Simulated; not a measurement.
Species: As V. Configuration: [Ar] 3d10 4s1. All-electron calculation, Dirac Kohn-Sham, AM05, spin-unpolarised, spherical densities, point nucleus. Program: a radial shooting solver on a logarithmic mesh with Libxc functionals.

Radial electron density D(r) = 4 pi r^2 rho(r):

| r (bohr) | D(r) (e/bohr) |
|---|---|
| 0.002562 | 2.020 |
| 0.003309 | 3.160 |
| 0.004309 | 4.939 |
| 0.005566 | 7.473 |
| 0.00719 | 11.04 |
| 0.009362 | 15.97 |
| 0.01209 | 21.95 |
| 0.01575 | 28.86 |
| 0.02034 | 35.23 |
| 0.02649 | 39.77 |
| 0.03421 | 40.66 |
| 0.0442 | 37.96 |
| 0.05755 | 34.02 |
| 0.07434 | 33.54 |
| 0.0968 | 39.06 |
| 0.125 | 46.15 |
| 0.1615 | 46.39 |
| 0.2103 | 36.48 |
| 0.2717 | 26.26 |
| 0.3538 | 25.72 |
| 0.457 | 30.31 |
| 0.5903 | 28.26 |
| 0.7686 | 18.14 |
| 0.9929 | 8.497 |
| 1.293 | 3.228 |
| 1.67 | 1.296 |
| 2.175 | 0.4608 |
| 2.809 | 0.1065 |
| 3.629 | 0.01163 |
| 4.725 | 0.0004122 |

D(r) has 3 maxima, at r = 0.0318, 0.143, 0.495 bohr, and minima at 0.0670, 0.311 bohr, inside which lie 2.09, 10.99 electrons.

Cost: the run behind this took 0.13 s on one thread (processor not recorded).
